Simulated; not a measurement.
Reactions of C3H11BSi (`C[SiH2]B(C)C`).

Isolated molecules relaxed with PBE0-D4/def2-TZVP; ΔE leaves out vibrations. CCSD(T)/CBS is the MP2 limit (def2-TZVPP, def2-QZVPP) plus CCSD(T) − MP2 in def2-TZVPP, frozen cores. This one scheme is used for every species. DFT in def2-TZVPP. For As, Ge, Se outer-core shells are correlated without core-valence functions, which leaves a few kJ/mol of doubt a bond. Scalar relativity is left out up to krypton. Each species was taken in one conformer, which may not be the lowest.

| reaction | MP2/CBS(def2) (kJ/mol) | PBE0-D4 (kJ/mol) | CCSD(T)/CBS(def2) (kJ/mol) |
| --- | --- | --- | --- |
| `C[SiH2]B(C)C` + `ClC=[Se]` → `CB(C)[SiH2]Cl` + `CC=[Se]` | -129 | -125 | -130 |
| `C[SiH2]B(C)C` + `OC=S` → `CB(C)C=S` + `C[SiH2]O` | -172 | -138 | -163 |
| `C[SiH2]B(C)C` + `S[SiH](Cl)Cl` → `C[SiH2]S[SiH](Cl)Cl` + `CBC` | -108 | -92 | -96 |
| `C[SiH2]B(C)C` + `O=C[O][GeH3]` → `CB(C)OC=O` + `C[SiH2][GeH3]` | -118 | -120 | -119 |
| `C[SiH2]B(C)C` + `F[SiH2]O[SiH2]Cl` → `C[SiH2]O[SiH2]Cl` + `CB(C)[SiH2]F` | 14 | 12 | 14 |
| `C[SiH2]B(C)C` + `[SiH3]C[AsH2]` → `C[SiH2]C[AsH2]` + `CB(C)[SiH3]` | -3 | -3 | -3 |
| `C[SiH2]B(C)C` + NH₃ → `CB(C)N` + `C[SiH3]` | -160 | -151 | -155 |
| `C[SiH2]B(C)C` + `CNB[SiH3]` → `CNB(C)C` + `C[SiH2]B[SiH3]` | 16 | 17 | 14 |
| `C[SiH2]B(C)C` + `O=CC(F)S` → `CB(C)C=O` + `C[SiH2]C(F)S` | -34 | -24 | -30 |

Largest T1 diagnostic: 0.018, for `OC=S`.

Wall-clock times of runs on species here (4 to 16 atoms): PBE0-D4/def2-TZVPP single point (28 runs), 0.46 to 8 s each on 2 to 4 threads, plus one NVIDIA H100 GPU for one of the runs; PBE0-D4/def2-TZVP vibrational analysis (22 runs), 7.5 s to 5.6 min each on 2 to 4 threads. They ran on various AMD EPYC, Arm Neoverse and Intel Xeon processors (where recorded). Some hosts and some GPUs were shared with other jobs. The program was a development build.
